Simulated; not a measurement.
Reactions of C2H8AlNO (`C[CH2][Al]([NH2])[OH]`).

Gas-phase electronic energies from the program, PBE0-D4/def2-TZVP geometries. CCSD(T)/CBS adds triple-zeta CCSD(T) − MP2 to the extrapolated MP2 energy (def2 sets, frozen cores). This one scheme is used for every species. DFT in def2-TZVPP. Triplets are unrestricted, without spin–orbit coupling. One conformer a species, not always the lowest. Close contacts that the SMILES don't draw, and that count in the energies: Cl···B 2.13 Å in `BC(Cl)CC`.

```
                                                                 reaction  ωB97X-V (kJ/mol)  MP2/CBS(def2) (kJ/mol)  r2SCAN-D4 (kJ/mol)  CCSD(T)/CBS(def2) (kJ/mol)
          `C[CH2][Al]([NH2])[OH]` + `C=N` → `C=[N][Al]([NH2])[OH]` + `CC`               -71                     -74                 -75                         -70
              `C[CH2][Al]([NH2])[OH]` + H–F → `C[CH2][Al]([OH])[F]` + NH₃              -105                    -100                -106                        -101
         `C[CH2][Al]([NH2])[OH]` + CH₃NH₂ → `C[NH][Al]([NH2])[OH]` + `CC`               -91                     -95                 -93                         -93
         `C[CH2][Al]([NH2])[OH]` + `BCCl` → `BC(Cl)CC` + `[NH2][AlH][OH]`                 5                      -1                   0                           3
     `C[CH2][Al]([NH2])[OH]` → `[CH2]` (triplet) + `[CH3][Al]([NH2])[OH]`               428                     429                 393                         417
`C[CH2][Al]([NH2])[OH]` + `COB(C)O` → `COB(C)OC` + `[CH3][Al]([NH2])[OH]`                32                      41                  33                          36
             `C[CH2][Al]([NH2])[OH]` + H₂S → `C[CH2][Al]([OH])[SH]` + NH₃               -27                     -31                 -31                         -28
             `C[CH2][Al]([NH2])[OH]` + H₂S → `[NH2][Al]([OH])[SH]` + `CC`              -123                    -128                -127                        -124
            `C[CH2][Al]([NH2])[OH]` + CH₄ → `C[CH2][Al]([CH3])[OH]` + NH₃                96                      99                  98                          97
                   `C[CH2][Al]([NH2])[OH]` + H₂ → `C[CH2][AlH][OH]` + NH₃                70                      82                  77                          75
```

Largest T1 diagnostic: 0.012, for `C=[N][Al]([NH2])[OH]`.

Wall-clock times of runs on species here (2 to 15 atoms): PBE0-D4/def2-TZVPP single point (23 runs), 0.05 to 4 s each on 2 to 4 threads, plus one NVIDIA H100 GPU for 2 of the runs; wB97X-V/def2-TZVPP single point (23 runs), 0.15 to 10 s each on 2 to 4 threads, plus one NVIDIA H100 GPU for 2 of the runs; PBE0-D4/def2-TZVP relaxation (23 runs), 0.15 to 76 s each on 2 to 4 threads, plus one NVIDIA H100 GPU for 2 of the runs; PBE0-D4/def2-TZVP vibrational analysis (19 runs), 0.15 s to 2.5 min each on 2 to 4 threads, plus one NVIDIA H100 GPU for one of the runs. They ran on various AMD EPYC and Arm Neoverse processors (where recorded). Some hosts and some GPUs were shared, and the program was a development build.
